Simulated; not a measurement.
The numbers below are computed, except where a source is named.
All-electron atom: Cf7+ in [Rn] 5f(5/2: 5, 7/2: 0) (the NIST ground configuration). Code: a radial shooting solver on a logarithmic mesh with Libxc functionals. Model: Dirac Kohn-Sham, BLYP, spin-unpolarised, spherical densities, finite nucleus; Fermi nuclear charge, rms radius 5.84 fm (estimated from 0.836 A^(1/3) + 0.57 fm).

Radial electron density D(r) = 4 pi r^2 rho(r):

| r (bohr) | D(r) (e/bohr) |
|---|---|
| 0.00189 | 67.11 |
| 0.002183 | 77.56 |
| 0.002521 | 88.83 |
| 0.002911 | 100.7 |
| 0.003362 | 112.8 |
| 0.003883 | 124.7 |
| 0.004485 | 135.7 |
| 0.005179 | 145.3 |
| 0.005981 | 152.6 |
| 0.006908 | 157.0 |
| 0.007978 | 158.1 |
| 0.009213 | 156.0 |
| 0.01064 | 151.2 |
| 0.01229 | 145.1 |
| 0.01419 | 139.7 |
| 0.01652 | 137.3 |
| 0.01908 | 140.2 |
| 0.02204 | 149.0 |
| 0.02545 | 162.6 |
| 0.02939 | 177.7 |
| 0.03394 | 189.2 |
| 0.0392 | 192.7 |
| 0.04527 | 186.2 |
| 0.05228 | 172.9 |
| 0.06038 | 160.4 |
| 0.06973 | 157.2 |
| 0.08053 | 166.3 |
| 0.093 | 181.7 |
| 0.1074 | 190.0 |
| 0.124 | 180.6 |
| 0.1433 | 155.5 |
| 0.1668 | 129.2 |
| 0.1926 | 121.4 |
| 0.2224 | 130.8 |
| 0.2569 | 140.7 |
| 0.2967 | 133.2 |
| 0.3426 | 106.9 |
| 0.3957 | 76.45 |
| 0.457 | 56.64 |
| 0.5278 | 49.64 |
| 0.6095 | 47.17 |
| 0.7039 | 41.81 |
| 0.8129 | 33.27 |
| 0.9388 | 25.02 |
| 1.084 | 19.00 |
| 1.252 | 14.51 |
| 1.446 | 10.34 |
| 1.684 | 6.157 |
| 1.944 | 3.068 |
| 2.245 | 1.209 |
| 2.593 | 0.3663 |
| 2.995 | 0.08218 |
| 3.459 | 0.01283 |
| 3.994 | 0.001313 |

D(r) has 4 maxima, at r = 0.00779, 0.0383, 0.107, 0.263 bohr, and minima at 0.0165, 0.0675, 0.190 bohr, inside which lie 2.11, 10.83, 30.27 electrons.

Timing: the run behind this took 0.16 s (wall time) on one thread (processor not recorded).
